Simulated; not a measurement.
Exchange energies: the exact (Fock) value of the Kohn-Sham orbitals and density-functional approximations, in hartree. Species: Li [He] 2s1; Si2+ [Ne] 3s2; Ba2+ [Xe]; Sn4+ [Kr] 4d10; Rn3+ [Hg] 6p3. Calculated with a radial shooting solver on a logarithmic mesh with Libxc functionals: non-relativistic Kohn-Sham, exchange-only B88, spin-polarised, spherical densities, point nucleus. Every spin shell is full or empty, so the densities are truly spherical. Functionals are evaluated on that one density, not self-consistently.

functional        Li      Si2+      Ba2+      Sn4+      Rn3+
exact       -1.76993  -19.7370  -188.823  -157.760  -386.505
LDA          -1.5307   -18.095   -180.03   -150.00   -372.12
B88          -1.7681   -19.755   -188.85   -157.73   -386.61
PBE          -1.7506   -19.648   -188.01   -157.01   -385.06
revPBE       -1.7753   -19.740   -188.24   -157.24   -385.37
OPTX         -1.7714   -19.744   -191.33   -159.68   -394.01
WC           -1.7136   -19.420   -187.26   -156.32   -384.03
AM05         -1.5849   -18.316   -180.59   -150.55   -372.84
B86b         -1.7669   -19.777   -188.78   -157.67   -386.35
EV93         -1.8567   -20.059   -188.09   -157.27   -384.33
APBE         -1.7789   -19.884   -189.34   -158.16   -387.26
TPSS         -1.7783   -19.804   -188.19   -157.25   -384.66
r2SCAN       -1.7725   -19.746   -188.56   -157.57   -385.66
Tao-Mo       -1.7812   -19.742   -187.25   -156.43   -383.16
TASK         -1.7577   -19.137   -184.69   -154.26   -379.60
MVS          -1.7723   -19.690   -188.92   -157.86   -386.67

Cost: 5 timed runs behind this needed 0.13 to 0.43 s of wall time each (median 0.28 s), on one thread (processor not recorded).
